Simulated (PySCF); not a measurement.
MH for M along the halogens

CCSD(T) with triple-zeta basis sets in PySCF, for the lowest determinant that a PBE0 search found; no spin–orbit coupling. De refers to high-spin ground-configuration atoms.

| M | basis | reference, frozen orbitals | state (unpaired electrons) | Re (Å) | ωe (cm⁻¹) | De (eV) |
| --- | --- | --- | --- | --- | --- | --- |
| F | def2-TZVPP | RHF, 1 | singlet (closed shell) | 0.917 | 4153 | 5.98 |
| Cl | x2c-TZVPPall | RHF, 5 | singlet (closed shell) | 1.273 | 3015 | 4.53 |
| Br | def2-TZVPP | RHF, 9 | singlet (closed shell) | 1.415 | 2675 | 4.00 |
| I | x2c-TZVPPall | RHF, 18 | singlet (closed shell) | 1.601 | 2351 | 3.42 |
| At | x2c-TZVPPall | RHF, 34 | singlet (closed shell) | 1.693 | 2159 | 3.12 |

The shortest bond is that of HF (0.917 Å), the longest that of HAt (1.693 Å). HF is bound most strongly (5.98 eV) and HAt least (3.12 eV).

The rows differ in basis set, which adds steps of its own.

Down a group the atoms grow and get heavier, so bonds lengthen and wavenumbers fall; this series shows no clear exception.

Correlated steps freeze the inner cores (1 to 34 orbitals); shallow outer-core shells are correlated. These are scalar-relativistic numbers at best; spin–orbit coupling would shift them, the dissociation energy most. Where the molecule has an RHF reference, its open-shell atoms are computed with UHF.
